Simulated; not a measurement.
## A barrier at the coupled-cluster level

Start structure (CH8BNO, singlet), relaxed at PBE0-D4/def2-TZVP:

```
12
angstrom
B 0.7257 -0.6407 0.7960
O 1.0403 0.6013 1.4484
H 1.7021 -1.3336 0.5594
H -0.2158 -1.2664 1.2607
H 0.9816 0.3023 -1.1447
N 0.2166 -0.2259 -0.7334
C -1.0183 0.5644 -0.7727
H 0.4189 0.7977 2.1470
H 0.1204 -1.0804 -1.2735
H -0.8687 1.4487 -0.1556
H -1.8221 -0.0319 -0.3427
H -1.2808 0.8642 -1.7889
```

The step: CH₅N ([CH3][NH2]) + BH₃O ([BH2][OH]) → CH₆BN ([BH2][NH][CH3]) + H₂O; bonds formed: O2–H5; dative contacts that become bonds: B1–N6; bonds broken: B1–O2, H5–N6. Basis: def2-TZVPP and def2-QZVPP; cores frozen in the correlated methods. Extrapolation: Hartree–Fock as exp(−7.88 √X), correlation as X^−2.97. Energies below are by CCSD(T) at an estimated basis limit (MP2 extrapolated from triple and quadruple zeta, plus CCSD(T) − MP2 in triple zeta).

What are the electronic barrier and the energy of the step, from the start structure to the end structure? (Judge from chemistry; the value comes from the calculation.)

Computed: Barrier 117.1 kJ/mol; step energy 40.7 kJ/mol (uphill); reverse barrier, their difference, 76.4 kJ/mol. Barrier and step energy count from the start structure, the reverse barrier from the end structure.

The saddle point: One imaginary mode of 1072i cm⁻¹.
```json
{"pair": "B1–N6", "start (Å)": "1.66", "saddle (Å)": "1.55", "end (Å)": "1.39"}
{"pair": "O2–H5", "start (Å)": "2.61", "saddle (Å)": "1.14", "end (Å)": "0.96"}
{"pair": "B1–O2", "start (Å)": "1.44", "saddle (Å)": "1.63", "end (Å)": "3.69"}
{"pair": "H5–N6", "start (Å)": "1.02", "saddle (Å)": "1.41", "end (Å)": "2.23"}
```

Zero-point energy (harmonic, PBE0-D4): ZPE is 275.8 kJ/mol at the start and 262.1 kJ/mol at the saddle, so the barrier goes from 117.1 to 103.4 kJ/mol.

No T1 diagnostic of these runs exceeds 0.012.

Labels in which every atom is bracketed show which atoms are joined, not bond orders.

For scale, one of the runs: CCSD(T)/def2-TZVPP, 236 basis functions, launched by `dft run in.yaml --threads 4 --pin off --events-out ev --progress --plain --max-ram 9574MiB`. Time: 90 s of wall clock on 4 CPU threads of an Arm Neoverse V2; the host was shared. Peak host memory: 4.6 GiB.
